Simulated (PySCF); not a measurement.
Al(H)3(NH3) (AlH6N), SMILES N.[AlH3] (of its parts, which are bonded in the computed structure), neutral, multiplicity 1.

Geometry: PBE0-D3(BJ)/def2-TZVP.

All values below come from PySCF with PBE0-D3(BJ)/def2-TZVP.

Frequencies are harmonic and unscaled.

Modes within 1.5 cm⁻¹ of each other (mostly degenerate sets) share a row, with their intensities summed.

Give all harmonic wavenumbers and intensities. (Estimate from the structure and the level; the computed values follow.)


| mode | ν (cm⁻¹) | IR (km/mol) | moving atoms (share of kinetic energy) |
|---|---|---|---|
| 1 | 131 | 0.0 | H 100 % |
| 2–3 | 375 | 8.3 | H 98 % |
| 4 | 423 | 9.8 | N 52 %, Al 35 %, H 14 % |
| 5–6 | 704 | 5.0 | H 88 %, N 11 % |
| 7 | 762 | 452.8 | H 92 % |
| 8–9 | 780 | 495.4 | H 90 % |
| 10 | 1245 | 182.2 | H 84 %, N 16 % |
| 11–12 | 1653 | 49.9 | H 95 % |
| 13–14 | 1847 | 700.4 | H 95 % |
| 15 | 1864 | 33.6 | H 100 % |
| 16 | 3490 | 11.9 | H 98 % |
| 17–18 | 3607 | 89.5 | H 92 %, N 8 % |
